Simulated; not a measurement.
`C=C([SiH3])C=S` + `OBC(F)Cl` → `OB([SiH3])C(F)Cl` + `C=CC=S`  (formal exchange of groups at the Si–C bond)

Computed with an electronic-structure code on PBE0-D4/def2-TZVP structures; ΔE is electronic, products minus reactants. CCSD(T)/CBS adds triple-zeta CCSD(T) − MP2 to the extrapolated MP2 energy (def2 sets, frozen cores). Functionals use def2-TZVPP. B3LYP here is the variant with VWN-RPA as its local correlation; programs differ in this. Each species was taken in one conformer, which may not be the lowest.

`C=C([SiH3])C=S`:

Z-matrix (Å, degrees):
```
Si
C 1 1.876
H 1 1.486 2 110.4
H 1 1.487 2 109.7 3 -119.0
H 1 1.484 2 108.7 3 120.6
C 2 1.463 1 118.2 3 61.1
C 2 1.339 1 120.8 3 -121.2
S 6 1.617 2 127.0 1 -155.4
H 6 1.094 2 114.8 1 23.3
H 7 1.084 2 121.8 1 2.2
H 7 1.087 2 120.6 1 -177.0
```

`OBC(F)Cl`:

```xyz
8

O     0.775    0.220   -1.525
B     0.770    0.325   -0.189
C    -0.553   -0.033    0.615
F    -1.621   -0.216   -0.232
Cl   -0.192   -1.576    1.437
H    -0.079   -0.052   -1.880
H     1.760    0.667    0.380
H    -0.860    0.666    1.394
```

`OB([SiH3])C(F)Cl`:

```xyz
11

O     1.073    1.386   -0.655
B     0.342    0.384   -0.126
Si   -1.684    0.475   -0.183
C     1.076   -0.868    0.533
F     0.295   -1.547    1.418
Cl    1.431   -1.924   -0.873
H     2.029    1.275   -0.599
H    -2.188    0.829    1.174
H    -2.264   -0.841   -0.561
H    -2.150    1.510   -1.144
H     2.040   -0.678    1.016
```

`C=CC=S`:

```xyz
8

C     0.204    1.245    0.114
C     0.346    0.003   -0.357
C    -0.429   -1.099    0.158
S    -0.323   -2.631   -0.351
H    -0.506    1.467    0.905
H     0.786    2.072   -0.273
H     1.054   -0.223   -1.148
H    -1.132   -0.836    0.953
```

```tsv
level	ΔE (kJ/mol)	difference from CCSD(T)/CBS
PBE-D4	3.2	-13.1
r2SCAN-D4	7.6	-8.7
PBE0-D4	7.0	-9.3
B3LYP-D4	11.1	-5.2
ωB97X-V	13.8	-2.5
ωB97M-V	17.7	1.4
B2PLYP	14.3	-2.0
PBE	1.5	-14.8
r2SCAN	7.3	-9.0
PBE0	5.6	-10.7
B3LYP	8.1	-8.2
HF/def2-TZVPP	15.4	-0.9
MP2/def2-TZVPP	23.3	7.0
SCS-MP2/def2-TZVPP	21.5	5.2
CCSD/def2-TZVPP	14.6	-1.7
CCSD(T)/def2-TZVPP	15.0	-1.3
HF/def2-QZVPP	15.9	-0.4
MP2/def2-QZVPP	24.3	8.0
SCS-MP2/def2-QZVPP	22.4	6.1
HF/CBS(def2)	16.0	-0.3
MP2/CBS(def2)	24.6	8.3
CCSD/CBS(def2)	15.9	-0.4
CCSD(T)/CBS	16.3	0
```

Largest T1 diagnostic among the species: 0.016.

From PBE to PBE0 (25 % exact exchange), in def2-TZVPP and without D4, ΔE moves by +4.2 kJ/mol.

CCSD(T)/CBS has its own doubt, a few kJ/mol and more with outer-core shells, so smaller differences from it don't rank the levels.

Wall times of runs on species here (8 to 11 atoms): PBE-D4/def2-TZVPP single point (4 runs), 2.5 to 3.2 s each; B3LYP-D4/def2-TZVPP single point (4 runs), 4.1 to 6 s each; wB97X-V/def2-TZVPP single point (4 runs), 7.5 to 10 s each; wB97M-V/def2-TZVPP single point (4 runs), 11 to 14 s each; PBE0-D4/def2-TZVP relaxation (4 runs), 23 to 81 s each; CCSD(T)/def2-TZVPP single point (4 runs), 51 s to 4.5 min each. They ran on 2 to 4 threads of Arm Neoverse V1 or Arm Neoverse V2. The hosts were shared with other jobs. The program was a development build.
